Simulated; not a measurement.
Two structures of CH₆BClO, singlet, reached by relaxing down either side of one saddle point (PBE0-D4/def2-TZVP). Energies are electronic, without zero-point energy. Computed with an electronic-structure code (basis: def2-TZVPP and def2-QZVPP); correlated methods freeze the cores. Extrapolation: Hartree–Fock as exp(−7.88 √X), correlation as X^−2.97. First:

B1  (-0.788, -0.249, -1.047)
Cl2  (0.231, 0.922, -2.053)
H3  (-0.392, -1.379, -1.108)
H4  (-1.963, -0.052, -1.186)
H5  (-0.720, 1.118, 0.559)
O6  (-0.518, 0.175, 0.488)
C7  (0.808, -0.077, 0.997)
H8  (1.545, 0.429, 0.373)
H9  (0.946, -1.153, 0.947)
H10  (0.850, 0.267, 2.030)
(Å)

Second:

```
10
angstrom
B -0.9745 -0.9778 -0.5934
Cl -0.1081 2.9902 -1.0641
H -0.8743 -2.0853 -0.1425
H -1.7675 -0.6718 -1.4318
H -0.2033 1.7333 -0.7483
O -0.1612 -0.0018 -0.1500
C 0.8315 -0.2146 0.8443
H 1.8052 0.0390 0.4236
H 0.8271 -1.2554 1.1737
H 0.6251 0.4443 1.6885
```

**Question.** Which bonds change from the first to the second?

**Answer.** BH₂Cl ([BH2][Cl]) + CH₄O ([CH3][OH]) → CH₅BO ([BH2][O][CH3]) + HCl; bonds formed: Cl2–H5; dative contacts that become bonds: B1–O6; bonds broken: B1–Cl2, H5–O6.

**Question.** Give the saddle point's structure and its height above each. (Judge from chemistry; the value comes from the calculation.)

**Answer.** By the calculation: 0.929 eV above the first and 0.920 eV above the second (CCSD(T) at an estimated basis limit (MP2 extrapolated from triple and quadruple zeta, plus CCSD(T) − MP2 in triple zeta)).
```xyz
10
angstrom
B -0.8259 -0.4110 -0.8275
Cl -0.1783 1.5895 -1.7313
H -0.0529 -1.2119 -1.2566
H -1.9803 -0.3887 -1.1087
H -0.3154 1.2276 -0.2920
O -0.5032 0.1958 0.4612
C 0.7341 -0.1800 1.0689
H 1.5686 0.0086 0.3885
H 0.7024 -1.2398 1.3208
H 0.8509 0.4100 1.9768
```

The T1 diagnostic stays at or below 0.012.

The step is the kind of ligand exchange by which a precursor binds to a hydroxyl group, or is hydrolysed, in atomic layer deposition of oxides.

Labels in which every atom is bracketed show which atoms are joined, not bond orders.

For scale, one of the runs: CCSD(T)/def2-TZVPP, 219 basis functions (an equivalent command: `dft run in.yaml --threads 4`). The run took 65 s on 4 CPU threads (shared host), with 3.4 GiB of host memory at its peak.
